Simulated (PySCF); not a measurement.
Zero-point energy (kcal/mol) of eight silicon and germanium compounds: PBE-D3(BJ) beside ωB97X-D3(BJ), computed with PySCF for isolated molecules in the bases named; differences from unrounded values. The eight are the first of their class met in an unordered collection, after screening for sound electronic states; none was chosen by its value. Each level has its own optimised geometry.

```tsv
molecule	basis	ωB97X-D3(BJ)
C2H7FOSi2, SMILES C=C[Si@H](F)[SiH2]O	def2-SVP	54.44
Si(H)2(OMe)2 (C2H8O2Si), SMILES CO[SiH2]OC	def2-SVP	64.73
C3H10OSi2, SMILES O([SiH3])C[SiH2]C=C	def2-SVP	74.17
C2H6ClFSi, SMILES C[Si](C)(F)Cl	def2-SVP	49.66
C3H6F2Si, SMILES F/C=C\[SiH2]CF	def2-SVP	52.31
C2H6OSi2, SMILES O[SiH2][SiH2]C#C	def2-SVP	43.23
CH6FNOSi, SMILES C[Si](N)(O)F	def2-SVP	50.66
C₃H₄ClFSi, SMILES FC1=C(Cl)C[SiH2]1	def2-SVP	38.02
```

Question: Estimate the PBE-D3(BJ) values and say how PBE-D3(BJ) differs from ωB97X-D3(BJ) over the set. (An estimate is asked for; the answer gives what the named calculation found.)

Answer: 
```tsv
molecule	PBE-D3(BJ)	difference
C2H7FOSi2, SMILES C=C[Si@H](F)[SiH2]O	52.06	-2.38
Si(H)2(OMe)2 (C2H8O2Si), SMILES CO[SiH2]OC	62.10	-2.62
C3H10OSi2, SMILES O([SiH3])C[SiH2]C=C	70.85	-3.32
C2H6ClFSi, SMILES C[Si](C)(F)Cl	47.87	-1.78
C3H6F2Si, SMILES F/C=C\[SiH2]CF	49.97	-2.34
C2H6OSi2, SMILES O[SiH2][SiH2]C#C	41.19	-2.05
CH6FNOSi, SMILES C[Si](N)(O)F	48.91	-1.75
C₃H₄ClFSi, SMILES FC1=C(Cl)C[SiH2]1	36.18	-1.84
```
PBE-D3(BJ) lies below ωB97X-D3(BJ) in 8 and above it in 0 of the eight; the mean signed difference is -2.26 and the largest -3.32 kcal/mol.
